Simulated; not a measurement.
The numbers below are computed, except where a source is named.
Isoelectronic series with 8 electrons, all held in the configuration [He] 2s2 2p4, which need not be the ground one along the series. Code: a radial shooting solver on a logarithmic mesh with Libxc functionals. Model: scalar-relativistic Kohn-Sham, SCAN, spin-polarised, spherical densities, finite nucleus; open shells are filled with parallel spins first (spin-orbit coupling, left out, can overturn this in heavy ions); meta-GGA in the generalised Kohn-Sham scheme; Fermi nuclear charge, rms radius of each element as measured or else 0.836 A^(1/3) + 0.57 fm. Total energies (hartree) and orbital eigenvalues (Ry):

| ion | E (hartree) | 2p down | 2p up |
|---|---|---|---|
| Tm61+ | -8462.5780 | -1037.965 | -1043.594 |
| Lu63+ | -9008.9344 | -1106.787 | -1112.599 |
| Ta65+ | -9576.3918 | -1178.034 | -1184.029 |
| Re67+ | -10165.4199 | -1251.733 | -1257.912 |
| Ir69+ | -10776.6491 | -1327.912 | -1334.277 |
| Au71+ | -11410.7592 | -1406.602 | -1413.153 |
| Tl73+ | -12068.4669 | -1487.834 | -1494.572 |
| Bi75+ | -12750.5468 | -1571.638 | -1578.566 |
| At77+ | -13457.9093 | -1658.049 | -1665.167 |
| Fr79+ | -14191.0720 | -1747.102 | -1754.411 |
| Ac81+ | -14951.8225 | -1838.830 | -1846.332 |
| Pa83+ | -15740.6534 | -1933.271 | -1940.968 |
| Np85+ | -16558.8249 | -2030.464 | -2038.356 |
| Am87+ | -17407.0110 | -2130.449 | -2138.540 |
| Bk89+ | -18288.6874 | -2233.262 | -2241.553 |
| Es91+ | -19203.3002 | -2338.950 | -2347.443 |
| Md93+ | -20153.1779 | -2447.557 | -2456.254 |
| Lr95+ | -21140.0697 | -2559.126 | -2568.030 |
| Db97+ | -22166.6991 | -2673.704 | -2682.818 |
| Bh99+ | -23234.9656 | -2791.340 | -2800.666 |
| Mt101+ | -24346.7317 | -2912.085 | -2921.626 |
| Rg103+ | -25505.5840 | -3035.990 | -3045.750 |

Timing: 22 timed runs behind this took 0.12 to 0.24 s of wall time each (median 0.2 s), on one thread (processor not recorded).
